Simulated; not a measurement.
`N#[C][Ge]([F])([Cl])[Cl]` + tert-butylamine → `CC(C)(C)[NH][Ge]([F])([Cl])[Cl]` + `C#N`  (ligand exchange at a Ge–C bond)

Isolated molecules relaxed with PBE0-D4/def2-TZVP; ΔE leaves out vibrations. CCSD(T)/CBS is the MP2 limit (def2-TZVPP, def2-QZVPP) plus CCSD(T) − MP2 in def2-TZVPP, frozen cores. This one scheme is used for every species. Functionals use def2-TZVPP. For Ge outer-core shells are correlated without core-valence functions, which leaves a few kJ/mol of doubt a bond. Scalar relativity is left out up to krypton. One conformer a species, not always the lowest.

`N#[C][Ge]([F])([Cl])[Cl]`:

Cartesian coordinates in Å:
```
N 1.624 -0.280 1.950
C 0.914 -0.157 1.054
Ge -0.288 0.050 -0.408
F 0.639 -0.098 -1.836
Cl -1.158 1.961 -0.372
Cl -1.731 -1.476 -0.388
```

`CC(C)(C)N`:

Cartesian coordinates in Å:
```
C -0.476 -0.528 -1.333
C -0.061 0.116 -0.017
C 1.373 0.621 -0.115
C -0.174 -0.904 1.116
N -0.923 1.281 0.192
H -0.397 0.192 -2.150
H -1.512 -0.876 -1.286
H 0.155 -1.390 -1.563
H 1.677 1.107 0.817
H 1.464 1.350 -0.923
H 2.066 -0.202 -0.304
H 0.110 -0.452 2.071
H 0.475 -1.769 0.949
H -1.201 -1.268 1.207
H -0.685 1.736 1.066
H -1.890 0.987 0.272
```

`CC(C)(C)[NH][Ge]([F])([Cl])[Cl]`:

Cartesian coordinates in Å:
```
C -1.516 0.136 0.729
C -0.424 -0.020 -0.327
C -0.953 0.400 -1.694
C 0.049 -1.465 -0.378
N 0.725 0.848 -0.027
Ge 2.001 0.492 1.178
F 1.407 -0.295 2.599
Cl 3.523 -0.810 0.480
Cl 2.866 2.334 1.784
H -1.146 -0.158 1.713
H -1.851 1.176 0.786
H -2.383 -0.483 0.487
H -1.272 1.446 -1.682
H -0.180 0.285 -2.456
H -1.817 -0.208 -1.974
H -0.782 -2.118 -0.651
H 0.844 -1.592 -1.114
H 0.416 -1.802 0.596
H 0.494 1.833 -0.050
```

`C#N`:

Z-matrix (Å, degrees):
```
C
N 1 1.146
H 1 1.069 2 180.0
```

| level | ΔE (kJ/mol) |
| --- | --- |
| CAM-B3LYP-D4 | -36.5 |
| PBE | -19.2 |
| PBE0 | -22.2 |
| SCS-MP2/def2-QZVPP | -33.0 |

(1) What does CCSD(T)/CBS give? (Estimate.)

Largest T1 diagnostic among the species: 0.014.

Results:

(1) Computed: -37.8 kJ/mol. The listed levels differ from it by 1.3, 18.6, 15.6, 4.8 kJ/mol.

In def2-TZVPP, CCSD(T) changes the Hartree–Fock value by −12.1 kJ/mol (the triples alone add −1.7 kJ/mol) and MP2 changes it by −14.4 kJ/mol. From BLYP to BHLYP (50 % exact exchange), in def2-TZVPP and without D4, ΔE moves by −9.2 kJ/mol. The D4 term adds −16.3 kJ/mol with B3LYP and −9.8 kJ/mol with PBE0; it sums over pairs of atoms, weighted by their polarisabilities, and B3LYP, whose exchange is more repulsive, gets the larger term.

B3LYP here is the variant with VWN-RPA as its local correlation; programs differ in this.

CCSD(T)/CBS has its own doubt, a few kJ/mol and more with outer-core shells, so smaller differences from it don't rank the levels.

Wall-clock times of runs on species here (3 to 19 atoms): CCSD(T)/def2-QZVPP single point, 3.6 s on 2 threads; PBE0-D4/def2-TZVPP single point (4 runs), 0.3 to 6.5 s each on 2 to 6 threads, plus one NVIDIA H100 GPU for one of the runs; B3LYP-D4/def2-TZVPP single point (4 runs), 0.35 to 11 s each on 2 to 6 threads, plus one NVIDIA H100 GPU for one of the runs; MP2/def2-QZVPP single point (3 runs), 17 to 42 s each on 4 to 6 threads, plus one NVIDIA H100 GPU for one of the runs; PBE0-D4/def2-TZVP vibrational analysis (3 runs), 3.6 s to 5.1 min each on 2 to 4 threads; CCSD(T)/def2-TZVPP single point (4 runs), 0.6 s to 10 min each on 2 to 6 threads, plus one NVIDIA H100 GPU for one of the runs. The processor wasn't recorded. Some GPUs were shared, and the program was a development build.
